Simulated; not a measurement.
1s eigenvalue (eV) across the periodic table, ions of charge +4 in their NIST ground configurations, period by period with the f blocks last; some elements are not shown. Calculated with a radial shooting solver on a logarithmic mesh with Libxc functionals: scalar-relativistic Kohn-Sham, PBE, spin-unpolarised, spherical densities, finite nucleus; Fermi nuclear charge, rms radius of each element as measured or else 0.836 A^(1/3) + 0.57 fm.

C -357.73  N -479.89  O -620.48  F -777.18  Ne -952.46
Mg -1359.1  Al -1590.6  Si -1841.1  P -2142.7  S -2468.0  Cl -2817.8  Ar -3191.3
K -3588.4  Ca -4009.4  Sc -4454.2  Ti -4923.0  V -5420.4  Cr -5942.2  Mn -6488.6  Fe -7059.7  Co -7655.5  Ni -8276.3  Cu -8922.2  Zn -9593.2  Ga -10290  Ge -11011  As -11771  Se -12558  Br -13374  Kr -14217
Rb -15088  Sr -15986  Zr -17868  Nb -18855  Mo -19871  Tc -20916  Ru -21989  Rh -23092  Pd -24225  Ag -25387  Cd -26580  In -27802  Sn -29056  Sb -30347  Te -31671  I -33029  Xe -34419
Cs -35841  Ba -37297  Lu -63274  Hf -65307  Ta -67389  W -69514  Re -71682  Os -73892  Ir -76148  Pt -78448  Au -80795  Hg -83187  Tl -85628  Pb -88116  Bi -90659  Po -93252  At -95900  Rn -98596
Fr -101350  Ra -104160  Lr -153790  Rf -157680  Db -161670  Sg -165740  Bh -169910  Hs -174170
La -38787  Ce -40310  Pr -41862  Nd -43448  Pm -45069  Sm -46724  Eu -48415  Gd -50141  Tb -51905  Dy -53704  Ho -55541  Er -57416  Tm -59330  Yb -61282
Ac -107030  Th -109940  Pa -112930  U -115960  Np -119060  Pu -122220  Am -125440  Cm -128740  Bk -132100  Cf -135530  Es -139040  Fm -142610  Md -146260  No -149990

Run times: 101 timed runs behind this needed 0.06 to 7.1 s of wall time each (median 0.26 s), on one thread (processor not recorded).
